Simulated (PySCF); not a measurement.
Isomers of C2H14SSi4.

All values: PBE0/pcSseg-1 (PySCF) at GFN2-xTB geometries, gas phase, one conformer each.

(1) Rank by the lowest Hirshfeld charge on any atom, lowest value first.
A. `[CH3:1][CH2:2][S:3][SiH2:4][SiH:5]([SiH3:6])[SiH3:7]` with C1–C2–S3–Si4 72°, C2–S3–Si4–Si5 160°, S3–Si4–Si5–Si6 76°
B. `[SiH3:1][CH2:2][S:3][SiH2:4][CH:5]([SiH3:6])[SiH3:7]` with Si1–C2–S3–Si4 -174°, C2–S3–Si4–C5 -179°, S3–Si4–C5–Si6 -168°
C. `[SiH3:1][CH2:2][C@H:3]([SiH3:4])[SiH2:5][S:6][SiH3:7]` with Si1–C2–C3–Si4 -163°, C2–C3–Si5–S6 -177°, C3–Si5–S6–Si7 179°
D. `[CH3:1][Si@H:2]([SiH3:3])[CH2:4][SiH2:5][S:6][SiH3:7]` with C1–Si2–C4–Si5 -179°, Si2–C4–Si5–S6 54°, C4–Si5–S6–Si7 55°
E. `[CH3:1][S:2][SiH2:3][Si:4]([CH3:5])([SiH3:6])[SiH3:7]` with C1–S2–Si3–Si4 -179°, S2–Si3–Si4–C5 178°

(2) Rank by dipole moment, highest first.
A. `[CH3:1][S:2][SiH2:3][Si@H:4]([CH3:5])[SiH2:6][SiH3:7]` with C1–S2–Si3–Si4 172°, S2–Si3–Si4–C5 55°, Si3–Si4–Si6–Si7 55°
B. `[CH3:1][CH2:2][S:3][Si:4]([SiH3:5])([SiH3:6])[SiH3:7]` with C1–C2–S3–Si4 71°
C. `[CH3:1][Si@H:2]([SiH3:3])[CH2:4][SiH2:5][S:6][SiH3:7]` with C1–Si2–C4–Si5 -179°, Si2–C4–Si5–S6 54°, C4–Si5–S6–Si7 55°
D. `[CH3:1][S:2][SiH2:3][Si:4]([CH3:5])([SiH3:6])[SiH3:7]` with C1–S2–Si3–Si4 -179°, S2–Si3–Si4–C5 178°
E. `[CH3:1][CH2:2][S:3][SiH2:4][SiH2:5][SiH2:6][SiH3:7]` with C1–C2–S3–Si4 67°, C2–S3–Si4–Si5 -84°, S3–Si4–Si5–Si6 -15°, Si4–Si5–Si6–Si7 -128°

(3) Rank by the lowest IAO charge on any atom, lowest value first.
A. `[SiH3:1][CH2:2][C@H:3]([SiH3:4])[SiH2:5][S:6][SiH3:7]` with Si1–C2–C3–Si4 -163°, C2–C3–Si5–S6 -177°, C3–Si5–S6–Si7 179°
B. `[SiH3:1][CH2:2][S:3][SiH2:4][CH:5]([SiH3:6])[SiH3:7]` with Si1–C2–S3–Si4 -174°, C2–S3–Si4–C5 -179°, S3–Si4–C5–Si6 -168°
C. `[CH3:1][CH2:2][S:3][SiH2:4][SiH2:5][SiH2:6][SiH3:7]` with C1–C2–S3–Si4 67°, C2–S3–Si4–Si5 -84°, S3–Si4–Si5–Si6 -15°, Si4–Si5–Si6–Si7 -128°
D. `[CH3:1][S:2][SiH2:3][Si@H:4]([CH3:5])[SiH2:6][SiH3:7]` with C1–S2–Si3–Si4 172°, S2–Si3–Si4–C5 55°, Si3–Si4–Si6–Si7 55°
E. `[CH3:1][Si@H:2]([SiH3:3])[CH2:4][SiH2:5][S:6][SiH3:7]` with C1–Si2–C4–Si5 -179°, Si2–C4–Si5–S6 54°, C4–Si5–S6–Si7 55°

Results:

(1) B (-0.275 e), D (-0.249 e), E (-0.211 e), C (-0.188 e), A (-0.121 e).

(2) C (2.61 D), D (1.84 D), E (1.66 D), B (1.38 D), A (1.00 D).

(3) B (-0.926 e), E (-0.819 e), D (-0.688 e), A (-0.630 e), C (-0.413 e).

All values together:

```json
{"SMILES": "[SiH3]C[C@H]([SiH3])[SiH2]S[SiH3]", "μ (D)": "1.23", "HOMO (eV)": "-7.25", "LUMO (eV)": "-0.17", "lowest IAO charge (e)": "-0.630 (C)", "highest IAO charge (e)": "+0.677 (Si)", "lowest Hirshfeld charge (e)": "-0.188 (C)", "highest Hirshfeld charge (e)": "+0.315 (Si)"}
{"SMILES": "CCS[Si]([SiH3])([SiH3])[SiH3]", "μ (D)": "1.38", "HOMO (eV)": "-6.63", "LUMO (eV)": "-1.30", "lowest IAO charge (e)": "-0.413 (C)", "highest IAO charge (e)": "+0.326 (Si)", "lowest Hirshfeld charge (e)": "-0.121 (C)", "highest Hirshfeld charge (e)": "+0.216 (Si)"}
{"SMILES": "CCS[SiH2][SiH2][SiH2][SiH3]", "μ (D)": "1.66", "HOMO (eV)": "-6.66", "LUMO (eV)": "-1.01", "lowest IAO charge (e)": "-0.413 (C)", "highest IAO charge (e)": "+0.397 (Si)", "lowest Hirshfeld charge (e)": "-0.120 (C)", "highest Hirshfeld charge (e)": "+0.223 (Si)"}
{"SMILES": "C[Si@H]([SiH3])C[SiH2]S[SiH3]", "μ (D)": "2.61", "HOMO (eV)": "-7.22", "LUMO (eV)": "-0.08", "lowest IAO charge (e)": "-0.819 (C)", "highest IAO charge (e)": "+0.695 (Si)", "lowest Hirshfeld charge (e)": "-0.249 (C)", "highest Hirshfeld charge (e)": "+0.316 (Si)"}
{"SMILES": "CS[SiH2][Si@H](C)[SiH2][SiH3]", "μ (D)": "1.00", "HOMO (eV)": "-6.71", "LUMO (eV)": "-0.62", "lowest IAO charge (e)": "-0.688 (C)", "highest IAO charge (e)": "+0.377 (Si)", "lowest Hirshfeld charge (e)": "-0.209 (C)", "highest Hirshfeld charge (e)": "+0.210 (Si)"}
{"SMILES": "[SiH3]CS[SiH2]C([SiH3])[SiH3]", "μ (D)": "1.08", "HOMO (eV)": "-6.86", "LUMO (eV)": "-0.29", "lowest IAO charge (e)": "-0.926 (C)", "highest IAO charge (e)": "+0.690 (Si)", "lowest Hirshfeld charge (e)": "-0.275 (C)", "highest Hirshfeld charge (e)": "+0.315 (Si)"}
{"SMILES": "CS[SiH2][Si](C)([SiH3])[SiH3]", "μ (D)": "1.84", "HOMO (eV)": "-6.68", "LUMO (eV)": "-1.06", "lowest IAO charge (e)": "-0.675 (C)", "highest IAO charge (e)": "+0.393 (Si)", "lowest Hirshfeld charge (e)": "-0.211 (C)", "highest Hirshfeld charge (e)": "+0.214 (Si)"}
{"SMILES": "CCS[SiH2][SiH]([SiH3])[SiH3]", "μ (D)": "1.37", "HOMO (eV)": "-6.73", "LUMO (eV)": "-0.88", "lowest IAO charge (e)": "-0.417 (C)", "highest IAO charge (e)": "+0.403 (Si)", "lowest Hirshfeld charge (e)": "-0.121 (C)", "highest Hirshfeld charge (e)": "+0.222 (Si)"}
```

Conformers: `[SiH3:1][CH2:2][C@H:3]([SiH3:4])[SiH2:5][S:6][SiH3:7]` with Si1–C2–C3–Si4 -163°, C2–C3–Si5–S6 -177°, C3–Si5–S6–Si7 179°; `[CH3:1][CH2:2][S:3][Si:4]([SiH3:5])([SiH3:6])[SiH3:7]` with C1–C2–S3–Si4 71°; `[CH3:1][CH2:2][S:3][SiH2:4][SiH2:5][SiH2:6][SiH3:7]` with C1–C2–S3–Si4 67°, C2–S3–Si4–Si5 -84°, S3–Si4–Si5–Si6 -15°, Si4–Si5–Si6–Si7 -128°; `[CH3:1][Si@H:2]([SiH3:3])[CH2:4][SiH2:5][S:6][SiH3:7]` with C1–Si2–C4–Si5 -179°, Si2–C4–Si5–S6 54°, C4–Si5–S6–Si7 55°; `[CH3:1][S:2][SiH2:3][Si@H:4]([CH3:5])[SiH2:6][SiH3:7]` with C1–S2–Si3–Si4 172°, S2–Si3–Si4–C5 55°, Si3–Si4–Si6–Si7 55°; `[SiH3:1][CH2:2][S:3][SiH2:4][CH:5]([SiH3:6])[SiH3:7]` with Si1–C2–S3–Si4 -174°, C2–S3–Si4–C5 -179°, S3–Si4–C5–Si6 -168°; `[CH3:1][S:2][SiH2:3][Si:4]([CH3:5])([SiH3:6])[SiH3:7]` with C1–S2–Si3–Si4 -179°, S2–Si3–Si4–C5 178°; `[CH3:1][CH2:2][S:3][SiH2:4][SiH:5]([SiH3:6])[SiH3:7]` with C1–C2–S3–Si4 72°, C2–S3–Si4–Si5 160°, S3–Si4–Si5–Si6 76°.

Run times: 8 timed runs behind this (PBE0/pcSseg-1 NMR shielding; inputs of 21 atoms) needed 45 s to 1.9 min of wall time each (median 57 s), on one thread of Arm Neoverse N1 or Arm Neoverse V2. The hosts were shared, so the times are rough.
